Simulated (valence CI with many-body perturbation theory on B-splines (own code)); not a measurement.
## Og⁶⁹⁺: one-electron terms

Method: relativistic CI+MBPT: three valence electrons over a frozen Dirac-Fock core [Kr] 4d10, a basis of 8 s, 8 p, 9 d, 9 f, 6 g, 3 h, 2 i functions for each j, with the one-electron correlation potential Σ1, the two-electron term Σ2, the three-electron term Σ3, Breit, model QED; selected CI, second order for the rest, scaled by the run's own slope (own B-spline code, finite nucleus).

No measured spectrum was set against this ion. As an estimate, large intervals hold to a few tenths of a per cent, small ones and those within an open d or f shell to about a per cent. Core correlation moves these levels by up to 14000 cm⁻¹, and in measured spectra 5 to 20 % of such shifts remained as error; rates that hang on mixing are uncertain with them. Only levels of the ground parity were solved; by the run's estimate the other parity begins above the list, which can be wrong where configurations are misplaced. The start configuration was taken from a lighter ion of the sequence.

These are the spectroscopic orbitals of the CI (the correlating ones are not listed), shaped by the core and the other valence electrons. h is the expectation value of the core's Dirac-Fock operator, without the valence repulsion; Σ1 is computed up to l = 3 at one energy for each symmetry, that of its lowest orbital but kept below the first core excitation, so for empty shells it is not the orbital's own correlation shift; Breit and QED include the response of the core.

```
Orbital  h (hartree)  Σ1 (cm⁻¹)  Breit (cm⁻¹)  QED (cm⁻¹)  ⟨r⟩ (bohr)
  5s1/2      -156.06     -24950         45328       28407      0.3522
  6s1/2      -100.25      -8734         22068       14307      0.5492
  7s1/2       -69.95      -4411         12517        8364      0.7866
  5p1/2      -151.53     -25891         68470        7425      0.3509
  6p1/2      -97.831      -9312         34760        3865      0.5494
  7p1/2      -68.502      -4722         19376        2265      0.7903
  5p3/2      -132.72     -15950         25560        7430      0.4038
  6p3/2      -87.978      -6872         13754        4073      0.6128
  7p3/2      -62.668      -3711          9926        2457      0.8654
  5d3/2      -125.91     -18260         24006        -655      0.3991
  6d3/2      -84.242      -7828         13250        -313      0.6135
  7d3/2      -60.403      -4240          8053        -174      0.8717
  5d5/2      -122.73     -16557         16366         458      0.4107
  6d5/2      -82.514      -7167          8941         295      0.6273
  7d5/2      -59.355      -3891          5563         193      0.8878
  4f5/2      -188.78     -34552         23155       -4100      0.2049
  5f5/2      -115.14     -18932         10742       -1471      0.3932
  4f7/2      -186.46     -32234         10821       -2426      0.2091
  5f7/2      -114.13     -17772          5315        -797      0.3977
  5g7/2      -107.52                     1272        -709      0.3647
  5g9/2      -107.15                     -912        -408      0.3671
```

Among the shells of the start configuration 4f3, Σ1 is largest in size for 4f5/2, where it is 0.083 % of h.

Lowest root of each symmetry, sizes in configuration state functions:

| J | Parity | Roots | Reference | Variational | Second order | Change by selected CI (cm⁻¹) | Change by second order (cm⁻¹) |
| --- | --- | --- | --- | --- | --- | --- | --- |
| 1/2 | odd | 2 | 26 | 3432 | 1310 | -5460 | -1 |
| 3/2 | odd | 6 | 49 | 6821 | 1939 | -5108 | -1 |
| 5/2 | odd | 7 | 62 | 9026 | 8125 | -6160 | -2 |
| 7/2 | odd | 7 | 64 | 9722 | 8576 | -4124 | -2 |
| 9/2 | odd | 7 | 55 | 9509 | 2718 | -3300 | -1 |
| 11/2 | odd | 5 | 42 | 8095 | 2614 | -2733 | -1 |
| 13/2 | odd | 3 | 26 | 6264 | 2269 | -3472 | -2 |
| 15/2 | odd | 3 | 16 | 4871 | 1365 | -3597 | -1 |
| 17/2 | odd | 1 | 6 | 2885 | 1273 | -3741 | -1 |

The calculation behind this took 90 s (wall time) on one thread of Intel Xeon at 2.3 GHz. The host was shared, so the time is rough.
